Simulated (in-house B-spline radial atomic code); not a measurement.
Ionising Rn IX (Rn8+) with different functionals

Computed with a radial B-spline atomic code at the basis-set limit: four-component Dirac-Coulomb Hamiltonian, Fermi nucleus of rms radius 5.6915 fm, spin-restricted, spherical fractional occupations for the functionals. The ionisation energy is the difference of two self-consistent energies, [Xe] 4f14 5d10 → [Xe] 4f14 5d9, without Breit or QED terms; ε is the level of the shell that loses the electron (mean over j). The electron is taken from both j subshells in proportion to 2j + 1, so the result is a j average, not the step between ground levels.

Hybrids are left out here: with spherical fractional occupations of an open shell their exact exchange keeps a self-interaction that integer-occupation calculations don't have.

```
           method  rung  ΔSCF (eV)  -ε(5d) (eV)
         LDA VWN5   LDA     157.01       146.72
 relativistic LDA   LDA     156.99       146.69
         LDA PW92   LDA     157.00       146.70
LDA exchange-only   LDA     154.99       144.70
              PBE   GGA     156.78       146.48
           PBEsol   GGA     156.79       146.49
             BLYP   GGA     156.50       146.21
             RPBE   GGA     156.74       146.44
             PW91   GGA     156.87       146.57
             BP86   GGA     156.85       146.55
             AM05   GGA     156.82       146.52
             OLYP   GGA     157.38       147.06
```

How do they compare with the NIST value?

NIST lists 154 eV ± 2.2 (tabulated theory, ground level to ground level). Errors run from +0.99 to +3.38 eV; all lie within about twice that uncertainty, so the table can't rank the methods.

Run times: 12 timed runs behind this took 1.7 to 2.1 s of wall time each (median 1.8 s), on one thread (processor not recorded).
